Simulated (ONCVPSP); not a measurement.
**Fr ONCV: all-electron and pseudo phase curves**

ONCVPSP 4.0.1 input, shortened (lines: element, Z, core and valence counts, functional; n l f; lmax; l rc ep ncon nbas qcut; lloc lpopt rc5 dvloc0; l nproj debl; icmod fcfact rcfact), revPBE, scalar-relativistic:

```
  Fr 87.00   13    4  -102130      upf
    1    0    2.00
    2    0    2.00
    2    1    6.00
    3    0    2.00
    3    1    6.00
    3    2   10.00
    4    0    2.00
    4    1    6.00
    4    2   10.00
    4    3   14.00
    5    0    2.00
    5    1    6.00
    5    2   10.00
    6    0    2.00
    6    1    6.00
    7    0    0.50
    7    1    0.50
    3
    0    2.95    0.00    3    6    4.40
    1    3.80    0.00    4    9    4.60
    2    2.95    0.29    5    9    3.00
    3    4.05    0.26    5    8    2.50
    2    5    2.95    0.00
    0    2    1.80
    1    2    2.00
    2    0    0.60
    3    3    0.50
    3    3.00    1.20
```

In the d channel the program set the typed energies aside and used 0.050 Ha.

The phase is arctan(r·R′/R) of the radial function R(r), unwrapped; energies in Ha, scanned from -3 to 5 Ha. A pole is an energy at which the radial function vanishes at the test radius. The pseudo phase is shifted by a multiple of π to meet the all-electron one at the reference energy, and phase errors are pseudo minus all-electron; the curves can meet again beyond the range given. Levels narrower than the energy grid can be missing from the lists of poles. n/a: not evaluated, since a narrow level or a reset projector energy made the automatic matching unsafe.

Task: For each channel, where are the poles, and over which energies does the pseudopotential scatter like the atom?

Result:

```tsv
channel	radius (bohr)	reference energy (Ha)	poles, all-electron	poles, pseudo	unbroken range about the reference energy with phases within 0.05 rad	phase error 1 Ha above the reference energy (rad)
s	3.00	-0.09	-0.97, 1.95	-0.97, 1.89, 4.47	below 2.7	-0.002
p	3.86	-0.04	-0.41, 1.23, 3.76	-0.41, 1.21, 3.24	below 1.8	-0.003
d	3.00	0.05	0.90, 4.21	0.86, 3.54	n/a	n/a
f	4.10	0.26	0.35, 1.29, 3.03	0.35, 1.29, 3.60	below 1.8	+0.000
```

Note: no bound ghost flagged; GHOST(+) flagged for f at 28.1 eV.

Phases in the d channel:

| E (Ha) | all-electron | pseudo |
| --- | --- | --- |
| -2.98 | 1.407 | -1.734 |
| -2.54 | 1.388 | -1.751 |
| -2.10 | -1.748 | -1.774 |
| -1.66 | -1.805 | -1.809 |
| -1.22 | -1.863 | -1.867 |
| -0.78 | -1.984 | -1.988 |
| -0.34 | -2.411 | -2.417 |
| 0.10 | -4.069 | -4.069 |
| 0.54 | -4.576 | -4.581 |
| 0.98 | -4.735 | -4.750 |
| 1.42 | -4.863 | -4.918 |
| 1.86 | -5.133 | -5.664 |
| 2.30 | -6.828 | -7.497 |
| 2.74 | -7.586 | -7.724 |
| 3.18 | -7.730 | -7.807 |
| 3.62 | -7.797 | -7.863 |
| 4.06 | -7.841 | -7.918 |
| 4.50 | -7.879 | -8.002 |
| 4.94 | -7.922 | -8.273 |

Cost: the ONCVPSP run behind this took 8.7 s on one thread (processor not recorded).
